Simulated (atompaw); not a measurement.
## How hard is this S PAW (atompaw) potential?

S (Z = 16), PAW, made with atompaw 4.2.0.5 (PBEsol, scalar-relativistic). Core [Ne], reference 3s2 3p4. Waves: 3s (bound): rc 1.95 bohr; 3s channel at -0.55 Ry: rc 1.35 bohr; 3p (bound): rc 1.95 bohr; 3p channel at 0.25 Ry: rc 1.95 bohr; 3d channel at -0.18 Ry: rc 1.95 bohr. Local part: troulliermartins scheme with l = 3 at 0 Ry, radius 1.85 bohr. Core correction: smooth core density matched at 1.35 bohr. Augmentation charge: sinc compensation charge, radius 1.85 bohr; PAW radius 1.95 bohr; waves and projectors: custom rrkj gramschmidtortho.

The pseudo-atom Hamiltonian at the reference potential is diagonalised in spherical Bessel functions j_l(qr) that vanish at 20 bohr, with q² up to the cutoff. All-electron valence levels (Ry): 3s -1.2638, 3p -0.5129.

Q: How do the lowest levels (Ry) of each channel move with the cutoff, and are there ghosts?

A:

| cutoff (Ry) | s #1 | p #1 | p #2 | d #1 | d #2 | f #1 | f #2 | Σ f·Δε (mRy) |
| --- | --- | --- | --- | --- | --- | --- | --- | --- |
| 8 | -1.2618 | -0.4678 | 0.0335 | 0.0711 | 0.1584 | 0.1172 | 0.2506 | 184.7 |
| 10 | -1.2631 | -0.4915 | 0.0328 | 0.0710 | 0.1577 | 0.1172 | 0.2506 | 87.3 |
| 12 | -1.2635 | -0.5040 | 0.0325 | 0.0709 | 0.1570 | 0.1172 | 0.2506 | 36.4 |
| 15 | -1.2637 | -0.5111 | 0.0323 | 0.0709 | 0.1565 | 0.1172 | 0.2506 | 7.5 |
| 18 | -1.2638 | -0.5124 | 0.0323 | 0.0708 | 0.1561 | 0.1172 | 0.2506 | 2.1 |
| 21 | -1.2638 | -0.5128 | 0.0323 | 0.0708 | 0.1560 | 0.1172 | 0.2506 | 0.6 |
| 25 | -1.2638 | -0.5129 | 0.0323 | 0.0708 | 0.1560 | 0.1172 | 0.2506 | 0.4 |
| 30 | -1.2638 | -0.5129 | 0.0323 | 0.0708 | 0.1560 | 0.1172 | 0.2506 | 0.3 |
| 400 | -1.2638 | -0.5129 | 0.0323 | 0.0708 | 0.1559 | 0.1172 | 0.2506 | 0.0 |

Result: no extra level below or beside the all-electron valence levels (s, p, d, f tested); 10 mRy is reached at 15 Ry and 1 mRy at 21 Ry.

The atompaw run behind this took 1.5 s of wall time on one thread (processor not recorded).
